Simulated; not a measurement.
Program: an electronic-structure code. Geometries: PBE0-D4/def2-TZVP. ΔE: electronic, gas phase. CCSD(T)/CBS adds triple-zeta CCSD(T) − MP2 to the extrapolated MP2 energy (def2 sets, frozen cores). This one scheme is used for every species. Functionals use def2-TZVPP. One conformer a species, not always the lowest.

`C#C[SiH2]C#C` + H₂O → `C#CO` + `C#C[SiH3]`  (formal hydrolysis of a C–Si bond)

CCSD(T)/CBS gives +141.1 kJ/mol.

Q: Another level gave +118.6 kJ/mol. Which?
A. ωB97X-V/def2-TZVPP
B. LDA (SPW92)/def2-TZVPP
C. CAM-B3LYP/def2-TZVPP
D. BHLYP-D4/def2-TZVPP

A: A. ωB97X-V 118.6, CAM-B3LYP 114.6, BHLYP-D4 124.6, LDA (SPW92) 98.3 kJ/mol.

Largest T1 diagnostic among the species: 0.013.

At CCSD(T), def2-SVP lies −37.1 kJ/mol from the extrapolated value and def2-TZVPP −6.6 kJ/mol. From BLYP to BHLYP (50 % exact exchange), in def2-TZVPP and without D4, ΔE moves by +6.7 kJ/mol.

CCSD(T)/CBS has its own doubt, a few kJ/mol and more with outer-core shells, so smaller differences from it don't rank the levels.

Wall-clock times of runs on species here (3 to 9 atoms): CCSD(T)/def2-SVP single point (4 runs), 0.15 to 7 s each; PBE0-D4/def2-TZVP vibrational analysis (4 runs), 0.8 s to 4.6 min each. They ran on 2 to 4 threads of Arm Neoverse V2 (where recorded). Some hosts were shared with other jobs. The program was a development build.
